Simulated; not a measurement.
Reactions of BClFGeH3 (`F[B](Cl)[GeH3]`).

Isolated molecules relaxed with PBE0-D4/def2-TZVP; ΔE leaves out vibrations. CBS: MP2 limit from def2 TZ/QZ plus the TZ coupled-cluster correction, frozen cores. This one scheme is used for every species. Functionals use def2-TZVPP. For Ge, Se outer-core shells are correlated without core-valence functions, which leaves a few kJ/mol of doubt a bond. Scalar relativity is left out up to krypton. One conformer a species, not always the lowest.

| reaction | CCSD(T)/CBS(def2) (kcal/mol) |
| --- | --- |
| `F[B](Cl)[GeH3]` + `C[SeH]` → `C[Se]B(F)Cl` + GeH₄ | -18.2 |
| `F[B](Cl)[GeH3]` + HCl → `Cl[B](Cl)[GeH3]` + H–F | ? |
| `F[B](Cl)[GeH3]` + `O[SiH3]` → `FB(Cl)O[SiH3]` + GeH₄ | -33.6 |
| `F[B](Cl)[GeH3]` + CH₄ → `C[B](Cl)[GeH3]` + H–F | 31.3 |

(1) Fill in the missing values. (Best estimate.)

Largest T1 diagnostic: 0.013, for `F[B](Cl)[GeH3]`.

Results:

(1) Computed: `F[B](Cl)[GeH3]` + HCl → `Cl[B](Cl)[GeH3]` + H–F: +11.4 kcal/mol.

Wall times of runs on species here: PBE0-D4/def2-TZVP vibrational analysis (11 runs), 1.2 s to 3.7 min each. They ran on 2 to 4 threads of Arm Neoverse V1 or Intel Xeon Platinum 8581C (where recorded). Some shared hosts; development build.
